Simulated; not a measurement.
Results of a calculation; reference values are marked as such.
Trend from Hf4+ to Rn4+: ionisation energy by Delta-SCF between NIST ground configurations, and size. Code: a radial shooting solver on a logarithmic mesh with Libxc functionals. Model: Dirac Kohn-Sham, LDA (Slater exchange, Perdew-Wang correlation), spin-unpolarised, spherical densities, finite nucleus; open shells fill j = l - 1/2 first; Fermi nuclear charge, rms radius of each element as measured or else 0.836 A^(1/3) + 0.57 fm.

\begin{tabular}{lrrrrrrrrr}
species & configuration & configuration of the ion & IE (eV) & NIST (eV) & kind & -e(HOMO) (eV) & outermost & <r> outermost (bohr) & r at 0.001 e/bohr^3 (bohr) \\ \hline
Hf4+ & [Xe] 4f14 & [Xe] 4f13 & 69.144 & 68.37 & semi-emp. & 57.430 (4f7/2) & 5p3/2 & 1.33 & 2.88 \\
Ta4+ & [Xe] 4f14 5d1 & [Xe] 4f14 & 48.405 & 48.27 & semi-emp. & 41.925 (5d3/2) & 5d3/2 & 1.71 & 3.05 \\
W4+ & [Xe] 4f14 5d2 & [Xe] 4f14 5d1 & 50.975 & 51.6 & semi-emp. & 44.300 (5d3/2) & 5d3/2 & 1.64 & 3.13 \\
Re4+ & [Xe] 4f14 5d3 & [Xe] 4f14 5d2 & 53.511 & 52 & theory & 46.642 (5d3/2) & 5d3/2 & 1.58 & 3.16 \\
Os4+ & [Xe] 4f14 5d4 & [Xe] 4f14 5d3 & 56.021 & 55 & theory & 48.959 (5d3/2) & 5d3/2 & 1.52 & 3.16 \\
Ir4+ & [Xe] 4f14 5d5 & [Xe] 4f14 5d4 & 56.920 & 57 & theory & 49.809 (5d5/2) & 5d5/2 & 1.50 & 3.15 \\
Pt4+ & [Xe] 4f14 5d6 & [Xe] 4f14 5d5 & 59.342 & 56 & theory & 52.041 (5d5/2) & 5d5/2 & 1.45 & 3.13 \\
Au4+ & [Xe] 4f14 5d7 & [Xe] 4f14 5d6 & 61.744 & 60 & theory & 54.254 (5d5/2) & 5d5/2 & 1.40 & 3.10 \\
Hg4+ & [Xe] 4f14 5d8 & [Xe] 4f14 5d7 & 64.129 & 61.2 & exp. & 56.451 (5d5/2) & 5d5/2 & 1.36 & 3.07 \\
Tl4+ & [Xe] 4f14 5d9 & [Xe] 4f14 5d8 & 66.500 & 62.6 & exp. & 58.634 (5d5/2) & 5d5/2 & 1.32 & 3.04 \\
Pb4+ & [Xe] 4f14 5d10 & [Xe] 4f14 5d9 & 68.858 & 68.8 & semi-emp. & 60.806 (5d5/2) & 5d5/2 & 1.28 & 3.01 \\
Bi4+ & [Xe] 4f14 5d10 6s1 & [Xe] 4f14 5d10 & 57.012 & 54.86 & exp. & 51.390 (6s1/2) & 6s1/2 & 1.95 & 3.19 \\
Po4+ & [Hg] & [Xe] 4f14 5d10 6s1 & 60.154 & 57 & theory & 54.299 (6s1/2) & 6s1/2 & 1.88 & 3.27 \\
At4+ & [Hg] 6p1 & [Hg] & 51.047 & 50.390 & semi-emp. & 45.620 (6p1/2) & 6p1/2 & 2.03 & 3.40 \\
Rn4+ & [Hg] 6p2 & [Hg] 6p1 & 53.988 & 53 & theory & 48.349 (6p1/2) & 6p1/2 & 1.96 & 3.44 \\
\end{tabular}

Reference values: NIST Atomic Spectra Database (exp. = measured, semi-emp. = semi-empirical, theory = theoretical value adopted there). Spin polarisation and multiplet splitting are left out, so open shells lie too high by an amount that depends on their filling.

Beside tabulated values, note that spin-unpolarised runs miss the spin-polarisation part of the exchange energy of open shells.

Time and hardware: 30 timed runs behind this took 0.14 to 0.16 s of wall time each (median 0.15 s), on one thread (processor not recorded).
